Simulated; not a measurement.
Calculated with an electronic-structure code (gas phase, PBE0-D4/def2-TZVP geometries, no zero-point term in ΔE). CBS: MP2 limit from def2 TZ/QZ plus the TZ coupled-cluster correction, frozen cores. This one scheme is used for every species. DFT in def2-TZVPP. Each species was taken in one conformer, which may not be the lowest.

Reaction (formal exchange of groups at the Al–S bond): `[SiH3][O][Al]([SH])[Cl]` + CH₄ → `[CH3][Al]([Cl])[O][SiH3]` + H₂S

Problem. Is it downhill or uphill in electronic energy at CCSD(T)/CBS, and by how much? (An estimate is asked.)

Solution. Computed: Uphill: ΔE = +26.3 kcal/mol.

Problem. What do these levels give: BLYP-D4, ωB97M-V, PBE-QIDH, r2SCANh, MP2/def2-TZVPP, MP2/CBS(def2)? (Estimate.)

Solution. Computed: BLYP-D4 25.6, ωB97M-V 25.3, PBE-QIDH 26.8, r2SCANh 26.9, MP2/def2-TZVPP 27.0, MP2/CBS(def2) 27.3 kcal/mol.

Largest T1 diagnostic among the species: 0.011.

From BLYP to BHLYP (50 % exact exchange), in def2-TZVPP and without D4, ΔE moves by +1.4 kcal/mol. Leaving LDA and LC-ωPBE aside and taking each functional with its dispersion term where it has one, the values, not all of them listed here, spread over 1.7 kcal/mol, from ωB97M-V to r2SCAN0-D4. LDA lies −0.9 kcal/mol from PBE without D4.

Wall-clock times of runs on species here (3 to 11 atoms): BLYP-D4/def2-TZVPP single point (4 runs), 0.2 to 2.6 s each; PBE0-D4/def2-TZVP vibrational analysis (4 runs), 1.7 s to 3.7 min each. They ran on 2 to 4 threads of AMD EPYC 9R45 (where recorded). Some hosts were shared, and the program was a development build.
